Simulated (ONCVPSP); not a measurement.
**An all-electron radial function and its pseudo partner (astatine (At))**

Columns: radius, all-electron u(r) and pseudo u(r) of the 5s shell (level -195.53 eV) of astatine in the configuration [Kr] 4d10 4f14 5s2 5p6 5d10 6s2 6p4; PBE, scalar-relativistic, ONCV scheme, ONCVPSP 4.0.1.

| r (bohr) | all-electron | pseudo |
| --- | --- | --- |
| 0.085 | 0.2305 | 0.1400 |
| 0.170 | 0.1910 | 0.2931 |
| 0.255 | -0.6876 | 0.4661 |
| 0.340 | -0.6385 | 0.6554 |
| 0.425 | -0.0024 | 0.8470 |
| 0.510 | 0.6649 | 1.0198 |
| 0.595 | 1.1198 | 1.1512 |
| 0.680 | 1.3334 | 1.2236 |
| 0.765 | 1.3591 | 1.2287 |
| 0.850 | 1.2674 | 1.1704 |
| 0.935 | 1.1153 | 1.0614 |
| 1.020 | 0.9430 | 0.9207 |
| 1.105 | 0.7747 | 0.7684 |
| 1.190 | 0.6228 | 0.6219 |
| 1.275 | 0.4926 | 0.4924 |
| 1.360 | 0.3847 | 0.3845 |
| 1.445 | 0.2974 | 0.2972 |
| 1.530 | 0.2281 | 0.2280 |
| 1.615 | 0.1737 | 0.1737 |
| 1.700 | 0.1316 | 0.1315 |
| 1.785 | 0.0993 | 0.0992 |
| 1.870 | 0.0746 | 0.0746 |
| 1.955 | 0.0559 | 0.0558 |
| 2.040 | 0.0417 | 0.0417 |
| 2.125 | 0.0311 | 0.0311 |
| 2.210 | 0.0231 | 0.0231 |

Problem. How many radial nodes do the two functions have?

Solution. The all-electron 5s function has n − l − 1 = 4 (the table is too coarse to show those close to the nucleus); the pseudo-wave has 0, since the states of the same l below it are removed with the core.

Problem. At about which radius was the pseudo-wave matched?

Solution. 1.30 bohr, where the columns begin to agree (steps of 0.09 bohr).

Problem. Where does each function peak?

Solution. Outermost all-electron maximum near 0.77 bohr, pseudo maximum near 0.77 bohr (to the table’s step).

Problem. Is the pseudo-wave norm-conserving?

Solution. Yes: the ONCV scheme keeps the norm inside the radius equal to the all-electron one, which fixes the energy derivative of the logarithmic derivative at the level.

Timing: the ONCVPSP run behind this needed 5.3 s (wall time) on one thread (processor not recorded).
